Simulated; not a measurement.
Values are calculated unless marked as measured or tabulated.
All-electron atom: Ir4+ in [Xe] 4f14 5d5. Level of theory: scalar-relativistic Kohn-Sham, PBE, spin-polarised, spherical densities, point nucleus; open shells are filled with parallel spins first (spin-orbit coupling, left out, can overturn this in heavy ions) (a radial shooting solver on a logarithmic mesh with Libxc functionals).

Normalised radial functions P(r) = r R(r), r in bohr:

r,4f up,5d down
0.003104,0.0000,0.0002
0.004743,0.0000,0.0005
0.007247,0.0000,0.0015
0.01107,0.0002,0.0046
0.01692,0.0008,0.0134
0.02607,0.0035,0.0373
0.03983,0.0147,0.0910
0.06086,0.0553,0.1866
0.093,0.1787,0.2858
0.1421,0.4705,0.2424
0.2172,0.9441,-0.0830
0.3318,1.3501,-0.4289
0.5111,1.2948,-0.2040
0.781,0.8147,0.5041
1.193,0.3240,0.9134
1.824,0.0708,0.6914
2.787,0.0064,0.2564
4.258,0.0001,0.0359

4f up: eigenvalue -109.53 eV, 0 radial nodes, <r> = 0.536 bohr, 90 % of the charge inside 0.870 bohr. 5d down (empty): eigenvalue -47.853 eV, 2 radial nodes at r = 0.200, 0.584 bohr, <r> = 1.48 bohr, 90 % of the charge inside 2.23 bohr.

Timing: the calculation behind this took 0.31 s (wall time) on one thread (processor not recorded).
